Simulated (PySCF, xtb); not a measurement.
B(F)3(NH3) (BF3H3N), SMILES FB(F)F.N (of its parts, which are bonded in the computed structure), neutral, multiplicity 1.

Geometry: PBE0-D3(BJ)/def2-SVP. The isomer is the one that the SMILES or the coordinates give; other isomers of the formula were not compared.

Calculation: C-PCM-PBE0/def2-SVP in PySCF.

The values are the electrostatic part of the solvation free energy, E(continuum) − E(gas) at the gas-phase geometry, in a cavity of scaled van der Waals radii (PySCF's table); cavitation and dispersion terms are not included. In vacuum the orbital gap is 10.28 eV. The dipole moment in vacuum is 6.30 D.

Question: Estimate the values in water (ε = 78.36), chloroform (ε = 4.71), methanol (ε = 32.61). (An estimate is asked for; the answer gives what the named calculation found.)

Answer: 
```json
[
 {"solvent": "water", "ε": "78.36", "ΔG(elec) (kcal/mol)": "-16.8", "dipole (D)": "7.16", "gap (eV)": "11.80"},
 {"solvent": "chloroform", "ε": "4.71", "ΔG(elec) (kcal/mol)": "-13.1", "dipole (D)": "6.97", "gap (eV)": "11.56"},
 {"solvent": "methanol", "ε": "32.61", "ΔG(elec) (kcal/mol)": "-16.4", "dipole (D)": "7.14", "gap (eV)": "11.78"}
]
```

For comparison, GFN2-xTB/ALPB(water) (xtb, at the GFN2-xTB geometry, all terms of that model) gives -17.6 kcal/mol.
